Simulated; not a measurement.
def2 core potentials replace the inner electrons of Sn.

B3LYP has the VWN-RPA correlation part, as in Gaussian. 

Cartesian coordinates (Å):
```xyz
24

Sn    -0.1873    -0.3038    -0.2290
Sn    -0.2761    -2.6976    -2.6948
Sn    -2.6181    -0.2025    -2.6430
Sn    -2.6714    -2.6653    -0.2529
O      0.7811    -1.5377    -1.4700
O     -1.3629     0.7682    -1.4401
O     -1.4099    -1.5206     0.7798
O     -3.6603    -1.3948    -1.4303
O     -1.5134    -3.7068    -1.4983
O     -1.4611    -1.4410    -3.6938
H      0.6648    -3.6936    -3.7016
H     -3.5882     0.8112    -3.6035
H     -3.6828    -3.6317     0.7136
C      1.0105     0.9459     0.9940
C      1.5384     0.4721     2.2033
C      2.3153     1.3197     2.9980
C      2.5613     2.6339     2.5889
C      2.0289     3.1068     1.3858
C      1.2501     2.2658     0.5856
H      1.3430    -0.5512     2.5333
H      2.7272     0.9528     3.9413
H      3.1687     3.2940     3.2129
H      2.2175     4.1356     1.0697
H      0.8249     2.6405    -0.3488
```
Charge 0, spin multiplicity 1.

### Question
Estimate the HOMO–LUMO gap, HOMO, LUMO, dipole moment and total energy that the program with B3LYP-D3(BJ)/def2-SVP returns for this input.

### Answer

```
Property               Value
-------------  -------------
HOMO–LUMO gap        5.46 eV
HOMO                -7.45 eV
LUMO                -1.99 eV
dipole moment         2.00 D
total energy   -1541.9597 Ha
```
